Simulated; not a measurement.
Consider the ligand exchange at the Si–O bond: `CB[SiH2]O` + `BS` → `BS[SiH2]BC` + H₂O.

Isolated molecules relaxed with PBE0-D4/def2-TZVP; ΔE leaves out vibrations. CCSD(T)/CBS is the MP2 limit (def2-TZVPP, def2-QZVPP) plus CCSD(T) − MP2 in def2-TZVPP, frozen cores. This one scheme is used for every species. DFT in def2-TZVPP. Each species was taken in one conformer, which may not be the lowest.

`CB[SiH2]O`:

Cartesian coordinates in Å:
```
C -0.969 0.069 1.380
B -0.919 0.093 -0.172
Si 0.767 0.060 -1.274
O 2.183 0.202 -0.420
H -0.054 0.373 1.893
H -1.129 -0.997 1.622
H -1.829 0.588 1.810
H -1.958 0.064 -0.776
H 0.782 1.205 -2.225
H 0.768 -1.198 -2.087
H 2.360 -0.459 0.250
```

`BS`:

```xyz
5

B    -0.486    0.114   -0.294
S     0.426   -0.353    1.142
H    -1.671    0.149   -0.168
H     0.060    0.375   -1.319
H     1.671   -0.284    0.639
```

`BS[SiH2]BC`:

Cartesian coordinates in Å:
```
B 1.945 1.055 -0.951
S 0.432 1.481 -1.769
Si -0.781 -0.280 -1.347
B -1.190 0.023 0.596
C -0.424 -0.653 1.761
H 2.824 1.859 -0.997
H 2.081 0.011 -0.387
H -1.947 -0.189 -2.266
H 0.011 -1.490 -1.696
H -2.061 0.812 0.842
H -0.325 -0.035 2.656
H -1.096 -1.482 2.050
H 0.533 -1.110 1.508
```

H₂O:

Z-matrix (Å, degrees):
```
O
H 1 0.960
H 1 0.960 2 105.1
```

| level | ΔE (eV) |
| --- | --- |
| PBE0-D4 | 0.19 |
| CCSD/def2-TZVPP | 0.34 |

Q: What does CCSD(T)/CBS give? (Estimate.)

A: Computed: +0.23 eV. The listed levels differ from it by -0.04, 0.11 eV.

Largest T1 diagnostic among the species: 0.015.

The D4 term adds −0.12 eV with B3LYP and −0.07 eV with PBE0; it sums over pairs of atoms, weighted by their polarisabilities, and B3LYP, whose exchange is more repulsive, gets the larger term. In def2-TZVPP, CCSD(T) changes the Hartree–Fock value by −0.24 eV (the triples alone add −0.05 eV) and MP2 changes it by −0.29 eV.

B3LYP here is the variant with VWN-RPA as its local correlation; programs differ in this.

CCSD(T)/CBS has its own doubt, a few kJ/mol and more with outer-core shells, so smaller differences from it don't rank the levels.

Wall-clock times of runs on species here (3 to 13 atoms): PBE0-D4/def2-TZVPP single point (4 runs), 0.2 to 6.5 s each on 2 to 4 threads; CCSD(T)/def2-QZVPP single point (2 runs), 1.4 to 12 s each on 2 threads; PBE0-D4/def2-TZVP vibrational analysis (3 runs), 0.8 s to 2.7 min each on 2 threads; PBE0-D4/def2-TZVP relaxation (4 runs), 0.8 s to 2 min each on 2 to 4 threads; MP2/def2-QZVPP single point (2 runs), 28 to 50 s each on 2 to 4 threads; CCSD(T)/def2-TZVPP single point (4 runs), 0.3 s to 6.2 min each on 2 to 4 threads. They ran on various AMD EPYC and Arm Neoverse processors (where recorded). Some hosts were shared with other jobs. The program was a development build.
